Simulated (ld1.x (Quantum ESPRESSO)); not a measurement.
Building the RRKJ potential for manganese (BLYP, fully relativistic).

ld1.x (Quantum ESPRESSO) 7.5 input, shortened:

```
&input
   title='Mn', zed=25., rel=2, dft='BLYP', iswitch=3,
   config='[Ar] 3d5 4s2 4p0', rel_dist='average'
 /
 &inputp
   pseudotype=2, tm=.false., lloc=-1, rcloc=1.00,
   nlcc=.true.
 /
3
3S  1  0   2.00   0.00  0.95  0.95  0.0
3P  2  1   6.00   0.00  1.35  1.35  0.0
3D  3  2   5.00   0.00  0.95  0.95  0.0
 &test
   configts(1)='3s2 3p6 3d5 4s2 4p0'
 /
```

Open shells are filled in proportion to 2j + 1 (rel_dist='average').

Occupied shells without a wave of their own: 4s. They enter only through the test configuration that unscreens the potential, and ld1.x also counts them in the model core charge.

Q: Does the generator finish with these settings?

A: No. ld1.x (Quantum ESPRESSO) 7.5 stopped with "compute_phi: phi has nodes before r_c": the RRKJ expansion in Bessel functions gave a pseudo-wave with a node inside its radius. Before that it printed "This function has    1 nodes for 0 < r <    0.957".

Run time: the run behind this lasted 0.13 s of wall time on one thread (processor not recorded).
